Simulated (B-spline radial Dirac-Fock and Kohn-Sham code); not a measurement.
Scattering functions of Cm²²⁺

System: curium as Cm²²⁺ in the configuration [Xe] 4f14 5d6.

Input file task.json (cfg lists n, l and occupation; rrms is the nuclear radius in fm):

```json
{"items": [{
  "Z": 96,
  "q": 22,
  "cfg": [[1, 0, 2], [2, 0, 2], [2, 1, 6], [3, 0, 2], [3, 1, 6], [3, 2, 10], [4, 0, 2], [4, 1, 6], [4, 2, 10], [4, 3, 14], [5, 0, 2], [5, 1, 6], [5, 2, 6]],
  "A": 247,
  "rrms": 5.8153,
  "do": ["scatter"],
  "s": [0.0, 0.05, 0.1, 0.15, 0.2, 0.25, 0.3, 0.35, 0.4, 0.45, 0.5, 0.6, 0.7, 0.8, 0.9, 1.0, 1.1, 1.2, 1.4, 1.6, 1.8, 2.0, 2.5, 3.0, 3.5, 4.0, 5.0, 6.0],
  "pz": [0, 0.1, 0.14, 0.19, 0.26, 0.36, 0.5, 0.7, 0.96, 1.3, 1.8, 2.5, 3.5, 4.9, 6.7, 9.3, 13.0, 18.0, 24.0, 34.0, 47.0],
  "hv_scatter": [2000, 5000, 10000, 17479.3, 20000, 30000, 500000, 1000000]
}]}
```

Launch: `python xray_run.py task.json out`

Level of theory: configuration-average Dirac-Fock orbitals; a radial atomic solver. f₀ is the Fourier transform of the spherical electron density, S the Waller-Hartree incoherent function, and s = sin θ/λ. The electron scattering factor follows from the Mott-Bethe formula f_e = 0.023934 Å⁻¹·(Z − f₀)/s².

| s (Å⁻¹) | f₀ | S | f_e (Å) |
| --- | --- | --- | --- |
| 0 | 74.000 | 0.000 | – |
| 0.05 | 73.788 | 0.176 | 212.645 |
| 0.1 | 73.161 | 0.691 | 54.663 |
| 0.15 | 72.139 | 1.512 | 25.381 |
| 0.2 | 70.757 | 2.589 | 15.104 |
| 0.25 | 69.060 | 3.863 | 10.316 |
| 0.3 | 67.100 | 5.274 | 7.686 |
| 0.35 | 64.933 | 6.768 | 6.070 |
| 0.4 | 62.618 | 8.300 | 4.994 |
| 0.45 | 60.211 | 9.838 | 4.230 |
| 0.5 | 57.764 | 11.363 | 3.661 |
| 0.6 | 52.927 | 14.333 | 2.864 |
| 0.7 | 48.381 | 17.186 | 2.326 |
| 0.8 | 44.276 | 19.920 | 1.934 |
| 0.9 | 40.650 | 22.516 | 1.635 |
| 1 | 37.473 | 24.944 | 1.401 |
| 1.1 | 34.678 | 27.179 | 1.213 |
| 1.2 | 32.189 | 29.219 | 1.061 |
| 1.4 | 27.897 | 32.794 | 0.832 |
| 1.6 | 24.304 | 35.899 | 0.670 |
| 1.8 | 21.321 | 38.715 | 0.552 |
| 2 | 18.925 | 41.328 | 0.461 |
| 2.5 | 15.060 | 47.135 | 0.310 |
| 3 | 12.890 | 51.880 | 0.221 |
| 3.5 | 11.170 | 55.511 | 0.166 |
| 4 | 9.546 | 58.239 | 0.129 |
| 5 | 6.939 | 62.084 | 0.085 |
| 6 | 5.477 | 64.750 | 0.060 |

f₀ starts at the number of electrons, 74, and has fallen to half at s ≈ 1.02 Å⁻¹. The sum of ⟨r²⟩ over the electrons is 11.52 bohr². For an ion f_e diverges as s goes to zero, because of the net charge.

Values without a named source are computed, but for edge energies of neutral atoms, which are taken from tables.
